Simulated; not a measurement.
A set of 12 reactions (isomerisation), with CCSD(T)/CBS values in kJ/mol:

```json
{"reaction": "`B1C=NC1` → `CC1=NB1`", "ΔE": "-97.8"}
{"reaction": "`O=C=NCO` → `OC1(O)C=N1`", "ΔE": "174.5"}
{"reaction": "`SB1CO1` → `BSC=O`", "ΔE": "62.3"}
{"reaction": "`OC([SiH3])N[SiH3]` → `C[SiH2][SiH](N)O`", "ΔE": "-263.0"}
{"reaction": "`[CH3][AlH][SiH2][AlH2]` → `[CH3][Al]([AlH2])[SiH3]`", "ΔE": "16.7"}
{"reaction": "`CC1=C(N)S1` → `CC1(S)C=N1`", "ΔE": "-11.2"}
{"reaction": "`SC1C[SiH2]1` → `[SiH3]/C=C\\S`", "ΔE": "-42.1"}
{"reaction": "`O/C=N/[SiH3]` → `OC1N[SiH2]1`", "ΔE": "139.6"}
{"reaction": "`O[SiH2]/C=C/[SeH]` → `O[SiH]1C[Se]C1`", "ΔE": "-88.5"}
{"reaction": "`NC(S)C[SiH3]` → `C[SiH](N)CS`", "ΔE": "-164.7"}
{"reaction": "`C[C@@]1(F)C[C@H]1F` → `C/C=C/C(F)F`", "ΔE": "-65.4"}
{"reaction": "`CN[SiH](C)N` → `CC(N)[SiH2]N`", "ΔE": "115.2"}
```

Program: an electronic-structure code. Geometries: PBE0-D4/def2-TZVP. ΔE: electronic, gas phase. CBS: MP2 limit from def2 TZ/QZ plus the TZ coupled-cluster correction, frozen cores. Double bonds are as drawn, so ΔE can hold a change between cis and trans. DFT in def2-TZVPP. B3LYP here is the variant with VWN-RPA as its local correlation; programs differ in this. For Se outer-core shells are correlated without core-valence functions, which leaves a few kJ/mol of doubt a bond. Scalar relativity is left out up to krypton. Each species was taken in one conformer, which may not be the lowest. Close contacts that the SMILES don't draw, and that count in the energies: N···B 1.89 Å in `B1C=NC1`; Se···Si 2.66 Å in `O[SiH]1C[Se]C1`.

Give the mean, mean absolute and largest difference (level minus CCSD(T)/CBS, kJ/mol) for: r2SCAN-D4, PBE0-D4, B3LYP-D4, ωB97M-V, B2PLYP, PBE, r2SCAN, PBE0, MP2/def2-TZVPP, SCS-MP2/def2-TZVPP, HF/def2-QZVPP, SCS-MP2/def2-QZVPP, HF/CBS(def2), CCSD/CBS(def2). (Best estimate.)

Computed: 
| level | mean | mean absolute | largest |
| --- | --- | --- | --- |
| r2SCAN-D4 | 3.5 | 5.4 | 21.3 |
| PBE0-D4 | 3.0 | 6.7 | 16.1 |
| B3LYP-D4 | 3.8 | 9.9 | 29.4 |
| ωB97M-V | 1.8 | 4.6 | -10.2 |
| B2PLYP | 3.4 | 7.8 | 27.6 |
| PBE | 4.7 | 7.2 | 19.0 |
| r2SCAN | 3.5 | 5.5 | 21.3 |
| PBE0 | 3.3 | 6.7 | 15.2 |
| MP2/def2-TZVPP | 2.1 | 4.2 | 12.8 |
| SCS-MP2/def2-TZVPP | 2.2 | 4.7 | 15.4 |
| HF/def2-QZVPP | 1.6 | 18.7 | 41.5 |
| SCS-MP2/def2-QZVPP | 1.6 | 3.0 | 11.9 |
| HF/CBS(def2) | 1.6 | 18.7 | 41.4 |
| CCSD/CBS(def2) | -0.3 | 1.9 | -6.7 |

The largest T1 diagnostic in the set is 0.018, for `BSC=O` (customary mark 0.02).

CCSD(T)/CBS is a level of theory with its own doubt, and the functionals carry their triple-zeta basis error, so these figures describe this set and don't rank the functionals.

Wall times of runs on species here (7 to 15 atoms): PBE0-D4/def2-TZVPP single point (24 runs), 1.6 to 7 s each; r2SCAN-D4/def2-TZVPP single point (24 runs), 2.4 to 11 s each; B97M-V/def2-TZVPP single point (12 runs), 4 to 15 s each; MP2/def2-QZVPP single point (24 runs), 9.5 to 53 s each; PBE0-D4/def2-TZVP relaxation (24 runs), 9 s to 2.4 min each; CCSD(T)/def2-TZVPP single point (24 runs), 25 s to 16 min each. They ran on 2 to 4 threads of various AMD EPYC, Arm Neoverse and Intel Xeon processors (where recorded). Some hosts were shared with other jobs. The program was a development build.
